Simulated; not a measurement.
Two isomers of C3H7ClSi: A = `CC(C)[Si]Cl`, B = `C[C@H]1[SiH2][C@@H]1Cl`.

Gas-phase electronic energies from the program, PBE0-D4/def2-TZVP geometries. CCSD(T)/CBS adds triple-zeta CCSD(T) − MP2 to the extrapolated MP2 energy (def2 sets, frozen cores). DFT in def2-TZVPP. B3LYP here is the variant with VWN-RPA as its local correlation; programs differ in this. Each species was taken in one conformer, which may not be the lowest.

Which is lower in electronic energy at CCSD(T)/CBS, and by how much? (An estimate is asked.)

The calculation gave: A, by 146.6 kJ/mol.

Give E(B) − E(A) in kJ/mol with B2PLYP, BLYP-D4, ωB97M-V, CCSD/def2-TZVPP, B3LYP, PBE0-D4, B3LYP-D4. (An estimate is asked.)

The program gave: B2PLYP 145.4, BLYP-D4 153.2, ωB97M-V 151.8, CCSD/def2-TZVPP 150.9, B3LYP 146.9, PBE0-D4 136.8, B3LYP-D4 151.2. None reverses the order clearly.

Does the order hold for the free energy at 298.15 K (harmonic terms from PBE0-D4)? (An estimate is asked.)

The program gave: Yes: G(B) − G(A) = +136.9 kJ/mol, for one conformer each. Modes under 60 cm⁻¹, often nearly free rotors, make the harmonic entropy too high.

Largest T1 diagnostic: 0.011.

At CCSD(T), def2-SVP lies +7.0 kJ/mol from the extrapolated value and def2-TZVPP +1.4 kJ/mol. Leaving LDA and LC-ωPBE aside and taking each functional with its dispersion term where it has one, the values, not all of them listed here, spread over 22.7 kJ/mol, from r2SCAN-D4 to BHLYP-D4. LDA lies −7.2 kJ/mol from PBE without D4.

Wall-clock times of runs on species here (12 atoms): BLYP-D4/def2-TZVPP single point (2 runs), 2.8 to 2.9 s each; CCSD(T)/def2-SVP single point (2 runs), 6 to 6.5 s each; B97M-V/def2-TZVPP single point (2 runs), 13 s each; PBE0-D4/def2-TZVP vibrational analysis (2 runs), 3.3 to 11 min each. They ran on 4 threads of Arm Neoverse V1 (where recorded). Some hosts were shared, so the times are rough. The program was a development build.
